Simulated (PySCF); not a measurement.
Isomers of C3H7NO2Si2, one GFN2-xTB conformer each. Single-point energies are computed at PBE0/pcSseg-1 (PySCF, gas phase, no added dispersion term), electronic only.

Question: Rank them by PBE0/pcSseg-1 energy, lowest first (kcal/mol).
A. `[N:1]#[C:2][C@@:3]([SiH3:4])([CH:5]=[O:6])[O:7][SiH3:8]` with C2–C3–C5–O6 140°, C2–C3–O7–Si8 -128°
B. `[O:1]=[CH:2][C:3]1=[N:4][Si@@H:5]([O:6][SiH3:7])[CH2:8]1` with O1–C2–C3–N4 175°, N4–Si5–O6–Si7 -33°
C. `[CH3:1][C:2]1=[N:3][SiH2:4][O:5][SiH2:6][C:7]1=[O:8]` with C2–N3–Si4–O5 -17°, N3–Si4–O5–Si6 10°, Si4–O5–Si6–C7 12°, O5–Si6–C7–O8 141°
D. `[CH3:1][Si@:2]([SiH3:3])([C:4]#[N:5])[O:6][CH:7]=[O:8]` with C1–Si2–O6–C7 -132°, Si2–O6–C7–O8 1°
E. `[CH3:1][C:2]1=[N:3][Si@@H:4]([O:5][SiH3:6])[C:7]1=[O:8]` with N3–Si4–O5–Si6 28°, C2–N3–Si4–O5 -125°, N3–Si4–C7–O8 -146°, C1–C2–C7–Si4 173°

Answer: C (0.0), D (11.7), E (14.5), B (16.2), A (65.4).

As drawn, the lowest has a C=N bond, which the highest lacks; the highest has a C≡N group, which the lowest lacks. Neighbours under 2.5 kcal/mol apart (CC1=N[Si@@H](O[SiH3])C1=O and O=CC1=N[Si@@H](O[SiH3])C1) can change places with a better method, another conformer or zero-point energy. GFN2-xTB itself gives, in the same order: 0.0, 65.0, 24.0, 29.5, 56.4. Both levels put the same isomer lowest; measured from each level's own lowest isomer, the values differ by up to 53.3 kcal/mol (C[Si@]([SiH3])(C#N)OC=O: 65.0 against 11.7).

Which frontier levels, dipoles and rotational constants go with these structures?

```
                      SMILES  HOMO (eV, PBE0/pcSseg-1)  LUMO (eV)  dipole (D)       A, B, C (MHz)
      CC1=N[SiH2]O[SiH2]C1=O                     -6.60      -2.44        1.14   1989, 1464, 930.6
     C[Si@]([SiH3])(C#N)OC=O                     -8.59      -1.15        3.55   1645, 1092, 984.2
   CC1=N[Si@@H](O[SiH3])C1=O                     -6.83      -1.96        1.08  2997, 768.5, 709.4
   O=CC1=N[Si@@H](O[SiH3])C1                     -7.25      -2.45        3.00  4154, 627.2, 606.9
N#C[C@@]([SiH3])(C=O)O[SiH3]                     -8.22      -1.98        3.25    1848, 1121, 1026
```

Run times: 5 timed runs behind this (PBE0/pcSseg-1 NMR shielding; inputs of 15 atoms) needed 53 to 76 s of wall time each (median 60 s), on one thread of Arm Neoverse N1. The hosts were shared with other jobs.
